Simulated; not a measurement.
Reactions of `O[SiH](O)S[SiH](O)F`.

Gas-phase electronic energies from the program, PBE0-D4/def2-TZVP geometries. CCSD(T)/CBS adds triple-zeta CCSD(T) − MP2 to the extrapolated MP2 energy (def2 sets, frozen cores). This one scheme is used for every species. Elements past krypton have def2 core potentials. For Br, I outer-core shells are correlated without core-valence functions, which leaves a few kJ/mol of doubt a bond. Scalar relativity is left out up to krypton. Each species was taken in one conformer, which may not be the lowest.

```csv
reaction,MP2/CBS(def2) (eV),CCSD(T)/CBS(def2) (eV)
`O[SiH](O)S[SiH](O)F` + `CCC(C)Cl` → `O[SiH](O)S[SiH](O)Cl` + `CCC(C)F`,0.78,0.72
`O[SiH](O)S[SiH](O)F` + HI → `O[SiH2]S[SiH](O)O` + `FI`,3.40,3.25
`O[SiH](O)S[SiH](O)F` + `Cl[SiH2]S[SiH2]Cl` → `O[SiH](O)S[SiH2]Cl` + `O[SiH](F)S[SiH2]Cl`,0.08,0.07
`O[SiH](O)S[SiH](O)F` + `O[Si@H](Cl)[Si@@H](O)F` → `O[Si@H](F)[Si@H](O)F` + `O[SiH](O)S[SiH](O)Cl`,0.17,0.18
`O[SiH](O)S[SiH](O)F` + `O[SiH2]O` → `O[SiH2]O[SiH](O)O` + `O[SiH](F)S`,-0.55,-0.61
`O[SiH](O)S[SiH](O)F` + `NBS` → `O[SiH](F)NBS` + `O[SiH](O)S`,0.18,0.13
`O[SiH](O)S[SiH](O)F` + `[SiH3][SiH2]Cl` → `O[SiH](F)[SiH2]Cl` + `O[SiH](O)S[SiH3]`,0.33,0.33
`O[SiH](O)S[SiH](O)F` + `[SiH3][SiH2]Br` → `O[SiH](F)[SiH2]Br` + `O[SiH](O)S[SiH3]`,0.32,0.32
`O[SiH](O)S[SiH](O)F` + `F[SiH3]` → `O[SiH](F)[SiH2]F` + `O[SiH](O)S`,1.23,1.11
`O[SiH](O)S[SiH](O)F` + H–F → `O[SiH](F)F` + `O[SiH](O)S`,-0.75,-0.81
```

Largest T1 diagnostic: 0.013, for `O[Si@H](F)[Si@H](O)F`.

Wall times of runs on species here (2 to 14 atoms): PBE0-D4/def2-TZVP relaxation (27 runs), 0.76 s to 4.3 min each on 2 to 4 threads, plus one NVIDIA H100 GPU for 7 of the runs; PBE0-D4/def2-TZVP vibrational analysis (21 runs), 1.2 s to 3.6 min each on 2 to 4 threads, plus one NVIDIA H100 GPU for one of the runs. They ran on various AMD EPYC and Arm Neoverse processors (where recorded). Some hosts and some GPUs were shared, and the program was a development build.
